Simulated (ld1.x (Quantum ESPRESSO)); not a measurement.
## Building the RRKJ potential for chromium (LDA (PZ), fully relativistic).

ld1.x (Quantum ESPRESSO) 7.5 input, shortened:

```
&input
   title='Cr', zed=24., rel=2, dft='PZ', iswitch=3,
   config='[Ar] 3d5 4s1 4p0', rel_dist='average'
 /
 &inputp
   pseudotype=2, tm=.false., lloc=1,
   nlcc=.false.
 /
3
4S  1  0   1.00   0.00  3.00  3.00  0.0
3D  3  2   5.00   0.00  2.25  2.25  0.0
4P  2  1   0.00   0.00  3.35  3.35  0.0
 &test
   configts(1)='3d5 4s1 4p0'
 /
```

Open shells are filled in proportion to 2j + 1 (rel_dist='average').

All-electron outer shells of the reference configuration (LDA (PZ), scalar-relativistic, ld1.x):

```tsv
shell	level (eV)	outermost node (bohr)	outermost maximum (bohr)
3s	-73.56	0.36	0.78
3p	-45.35	0.33	0.80
4s	-4.20	1.12	2.74
3d	-3.13	–	0.84
4p	-1.08	1.25	3.85
```

(1) Does this generation succeed?

## Answers

(1) No. ld1.x (Quantum ESPRESSO) 7.5 stopped with "compute_phi: phi has nodes before r_c": the RRKJ expansion in Bessel functions gave a pseudo-wave with a node inside its radius. Before that it printed "This function has    1 nodes for 0 < r <    2.995".

Cost: the run behind this lasted 0.62 s of wall time on one thread (processor not recorded).
